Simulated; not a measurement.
Computed with an electronic-structure code on PBE0-D4/def2-TZVP structures; ΔE is electronic, products minus reactants. CCSD(T)/CBS adds triple-zeta CCSD(T) − MP2 to the extrapolated MP2 energy (def2 sets, frozen cores). Each species was taken in one conformer, which may not be the lowest.

`CN[SiH](N)F` + `CBO` → `CBO[SiH](N)F` + CH₃NH₂  (ligand exchange at the Si–N bond)

```json
{"species": "`CN[SiH](N)F`", "CCSD/CBS(def2) energy (Eh)": "-540.64099"}
{"species": "`CBO`", "CCSD/CBS(def2) energy (Eh)": "-141.06564"}
{"species": "`CBO[SiH](N)F`", "CCSD/CBS(def2) energy (Eh)": "-585.98216"}
{"species": "CH₃NH₂", "CCSD/CBS(def2) energy (Eh)": "-95.73816"}
```

**Question.** Work out ΔE.

**Answer.** ΔE = (-585.98216) + (-95.73816) − (-540.64099) − (-141.06564) = -0.01369 Eh = -35.9 kJ/mol. CCSD(T)/CBS gives -34.2 kJ/mol.

Largest T1 diagnostic among the species: 0.012.

In def2-TZVPP, CCSD(T) changes the Hartree–Fock value by +13.7 kJ/mol (the triples alone add +1.7 kJ/mol) and MP2 changes it by +15.2 kJ/mol.

Wall times of runs on species here: PBE0-D4/def2-TZVP vibrational analysis (3 runs), 25 to 85 s each. They ran on 2 to 4 threads of Intel Xeon 6975P-C (where recorded). Some shared hosts; development build.
